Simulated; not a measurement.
Reaction (substitution at a C–C bond): `C[Se]CC=S` + CH₃OH → `COC=S` + dimethyl selenide

Calculated with an electronic-structure code (gas phase, PBE0-D4/def2-TZVP geometries, no zero-point term in ΔE). CCSD(T)/CBS is the MP2 limit (def2-TZVPP, def2-QZVPP) plus CCSD(T) − MP2 in def2-TZVPP, frozen cores. This one scheme is used for every species. DFT in def2-TZVPP. B3LYP here is the variant with VWN-RPA as its local correlation; programs differ in this. For Se outer-core shells are correlated without core-valence functions, which leaves a few kJ/mol of doubt a bond. Scalar relativity is left out up to krypton. Each species was taken in one conformer, which may not be the lowest.

| level | ΔE (kcal/mol) | difference from CCSD(T)/CBS |
| --- | --- | --- |
| PBE0-D4 | -0.8 | -2.1 |
| ωB97X-V | -2.5 | -3.8 |
| B2PLYP | -2.1 | -3.4 |
| PBE0 | -2.1 | -3.4 |
| B3LYP | -3.6 | -4.9 |
| MP2/def2-TZVPP | 1.4 | 0.1 |
| CCSD/def2-TZVPP | -0.1 | -1.4 |
| HF/def2-QZVPP | -3.8 | -5.1 |
| HF/CBS(def2) | -3.9 | -5.2 |
| CCSD/CBS(def2) | 1.1 | -0.2 |
| CCSD(T)/CBS | 1.3 | 0 |

Largest T1 diagnostic among the species: 0.017.

From PBE to PBE0 (25 % exact exchange), in def2-TZVPP and without D4, ΔE moves by +0.8 kcal/mol. The D4 term adds +2.3 kcal/mol with B3LYP and +1.3 kcal/mol with PBE0; it sums over pairs of atoms, weighted by their polarisabilities, and B3LYP, whose exchange is more repulsive, gets the larger term. In def2-TZVPP, CCSD(T) changes the Hartree–Fock value by +3.9 kcal/mol (the triples alone add +0.2 kcal/mol) and MP2 changes it by +5.3 kcal/mol.

CCSD(T)/CBS has its own doubt, a few kJ/mol and more with outer-core shells, so smaller differences from it don't rank the levels.

Wall-clock times of runs on species here (6 to 11 atoms): PBE0-D4/def2-TZVPP single point (4 runs), 1.2 to 4.8 s each on 2 to 4 threads; MP2/def2-QZVPP single point (3 runs), 14 to 45 s each on 2 to 4 threads; CCSD(T)/def2-TZVPP single point (4 runs), 6.5 s to 5.9 min each on 2 to 4 threads; CCSD(T)/def2-QZVPP single point, 87 s on 2 threads. They ran on Arm Neoverse V1 or Intel Xeon Platinum 8488C (where recorded). Some hosts were shared, so the times are rough. The program was a development build.
